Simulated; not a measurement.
Consider the formal exchange of groups at the Al–Cl bond: `[AlH2][Cl]` + `C=C=C([SiH3])CCl` → `C=C=[C]([AlH2])[SiH3]` + `ClCCl`.

Gas-phase electronic energies from the program, PBE0-D4/def2-TZVP geometries. CCSD(T)/CBS is the MP2 limit (def2-TZVPP, def2-QZVPP) plus CCSD(T) − MP2 in def2-TZVPP, frozen cores. This one scheme is used for every species. DFT in def2-TZVPP. B3LYP here is the variant with VWN-RPA as its local correlation; programs differ in this. Each species was taken in one conformer, which may not be the lowest.

Question: Is it downhill or uphill in electronic energy at CCSD(T)/CBS, and by how much? (Best estimate.)

Answer: the program gave: Uphill: ΔE = +40.4 kcal/mol.

Question: What do these levels give: B2PLYP, B3LYP, CCSD(T)/def2-TZVPP, SCS-MP2/def2-QZVPP, HF/CBS(def2), MP2/CBS(def2)? (Estimate.)

Answer: the program gave: B2PLYP 39.5, B3LYP 38.8, CCSD(T)/def2-TZVPP 40.4, SCS-MP2/def2-QZVPP 40.4, HF/CBS(def2) 41.9, MP2/CBS(def2) 40.5 kcal/mol.

Largest T1 diagnostic among the species: 0.013.

In def2-TZVPP, CCSD(T) changes the Hartree–Fock value by −1.7 kcal/mol (the triples alone add −0.6 kcal/mol) and MP2 changes it by −1.6 kcal/mol. From PBE to PBE0 (25 % exact exchange), in def2-TZVPP and without D4, ΔE moves by +1.5 kcal/mol.

Wall-clock times of runs on species here: PBE0-D4/def2-TZVP relaxation (4 runs), 1.8 to 36 s each. They ran on 2 to 4 threads of various AMD EPYC and Arm Neoverse processors, plus one NVIDIA H100 GPU for one of the runs. Shared hosts and GPUs; development build.
